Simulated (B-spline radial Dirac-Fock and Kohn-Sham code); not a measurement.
The K (1s) hole of californium ions: width and yield against charge

Level of theory: a relativistic independent-particle model: LDA orbitals of the hole state, radiative multipoles to third order, Auger rates from the Coulomb interaction with a continuum orbital, Dirac-Fock energies; an atomic code on a B-spline grid. Tabulated ground configurations, configuration averages; single configurations, so decays that open only by mixing (as 1s 2s² with 1s 2p² in Be-like ions) are missing and such tiny yields are far too low.

| ion | configuration | radiative (eV) | non-radiative (eV) | yield |
| --- | --- | --- | --- | --- |
| Cf | [Rn] 5f10 7s2 | 117 | 2.31 | 0.981 |
| Cf⁺ | [Rn] 5f10 7s1 | 117 | 2.31 | 0.981 |
| Cf²⁺ | [Rn] 5f10 | 117 | 2.31 | 0.981 |
| Cf³⁺ | [Rn] 5f9 | 117 | 2.31 | 0.981 |
| Cf⁴⁺ | [Rn] 5f8 | 117 | 2.31 | 0.981 |
| Cf⁵⁺ | [Rn] 5f7 | 117 | 2.31 | 0.981 |
| Cf⁶⁺ | [Rn] 5f6 | 117 | 2.31 | 0.981 |
| Cf⁷⁺ | [Rn] 5f5 | 117 | 2.32 | 0.981 |

Values without a named source are computed, but for edge energies of neutral atoms, which are taken from tables.
